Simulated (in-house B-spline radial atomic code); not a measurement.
# How G0W0 and RPA depend on the start: Sg VII (Sg6+)

Configuration [Rn] 5f14. Computed with a B-spline radial code for spherical atoms: all electrons, scalar-relativistic (spin-free one-electron X2C), finite nucleus, each spin shell either full or empty, empty states to l = 9 with an (l + 1/2)⁻⁴ tail; G0W0 by contour deformation at full frequency.

Without the two-electron picture change, the correlation of inner shells comes somewhat too large for so heavy an element.

```csv
start,mean-field 5f (eV),G0W0 (eV),QP weight,RPA correlation (Eh)
Hartree-Fock,-110.40,-109.80,0.967,-9.3683
LDA VWN5,-98.80,-109.81,0.947,-9.9065
PBE,-98.54,-109.65,0.947,-9.9008
PBE0,-101.88,-109.64,0.954,-9.7571
r2SCAN,-99.12,-109.58,0.951,-9.8055
HSE06,-101.42,-109.65,0.953,-9.7656
B3LYP (VWN-RPA),-101.12,-109.82,0.952,-9.7869
SCAN,-98.84,-109.95,0.948,-9.8406
TPSS,-98.49,-109.70,0.948,-9.8825
BHandHLYP,-104.92,?,?,?
CAM-B3LYP,-103.07,-109.97,0.956,-9.7404
LC-wPBE,-103.96,-109.95,0.958,-9.7621
wB97X,-104.02,-109.69,0.959,-9.723
PBEsol,-98.56,-109.70,0.947,-9.9032
BLYP,-98.23,-109.84,0.946,-9.9025
r2SCAN0,-102.31,-109.60,0.956,-9.6913
LDA exchange-only,-96.76,?,?,?
```

(1) What G0W0 level, weight and RPA correlation energy follow from the LDA exchange-only start?

(2) What G0W0 level, weight and RPA correlation energy follow from the BHandHLYP start?

(3) How much of the dependence on the start does G0W0 remove?

Answers

(1) G0W0 level -110.15 eV, weight 0.945, RPA correlation -9.9071 hartree.

(2) G0W0 level -109.83 eV, weight 0.959, RPA correlation -9.6218 hartree.

(3) The mean-field levels span 13.6 eV and the G0W0 levels 0.565 eV. Against 109 ± 2 eV (NIST, tabulated theory) the G0W0 removal energies are off by +0.58 to +1.15 eV, with spin-orbit coupling, Breit and QED terms left out.

Cost: 13 timed runs behind this took 7.7 to 10 s of wall time each (median 9.4 s), on one thread (processor not recorded).
